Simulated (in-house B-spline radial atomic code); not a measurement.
Ionisation energies along the 22-electron series, configuration [Ar] 3d4, as differences of self-consistent energies. NIST's values go from ground level to ground level; the uncertainty of those that are theory runs from under 0.1 % in few-electron ions to several per cent in heavy many-electron ones. Computed with an all-electron radial atomic-structure program (B-spline basis): non-relativistic Hartree-Fock, average of the configuration, point nuclei.

This level leaves out relativity, spin-orbit splitting included, which matters for heavy ions.

```
  ion  configuration after  ionisation energy (eV)  IE/(q+1)² (eV)  -ε less Coulomb ΔSCF (eV)  tabulated value (eV)    tabulated kind  computed minus tabulated (eV)
Pb60+             [Ar] 3d3                  6339.9          1.7038                     2.4518                  6442  tabulated theory                           -102
Bi61+             [Ar] 3d3                  6538.3          1.7009                     2.4532                  6648  tabulated theory                           -110
Po62+             [Ar] 3d3                  6739.7          1.6981                     2.4545                  6856  tabulated theory                           -116
At63+             [Ar] 3d3                       ?               ?                          ?                     ?  tabulated theory                              ?
Rn64+             [Ar] 3d3                  7151.6          1.6927                     2.4571                  7283  tabulated theory                           -131
Fr65+             [Ar] 3d3                  7362.0          1.6901                     2.4584                  7500  tabulated theory                           -138
Ra66+             [Ar] 3d3                  7575.5          1.6876                     2.4596                  7720  tabulated theory                           -144
Ac67+             [Ar] 3d3                       ?               ?                          ?                     ?  tabulated theory                              ?
Th68+             [Ar] 3d3                       ?               ?                          ?                     ?  tabulated theory                              ?
Pa69+             [Ar] 3d3                  8234.2          1.6805                     2.4631                  8410  tabulated theory                           -176
```

Task: Fill in the row of At63+.

Result: ionisation energy (eV): 6944.1; IE/(q+1)² (eV): 1.6953; -ε less Coulomb ΔSCF (eV): 2.4558; tabulated value (eV): 7068; computed minus tabulated (eV): -124.

Task: Fill in the row of Ac67+.

Result: ionisation energy (eV): 7792.1; IE/(q+1)² (eV): 1.6851; -ε less Coulomb ΔSCF (eV): 2.4608; tabulated value (eV): 7950; computed minus tabulated (eV): -158.

Task: Fill in the row of Th68+.

Result: ionisation energy (eV): 8011.6; IE/(q+1)² (eV): 1.6828; -ε less Coulomb ΔSCF (eV): 2.4619; tabulated value (eV): 8180; computed minus tabulated (eV): -168.

Run times: 20 timed runs behind this took 0.03 to 0.11 s of wall time each (median 0.04 s), on one thread (processor not recorded).
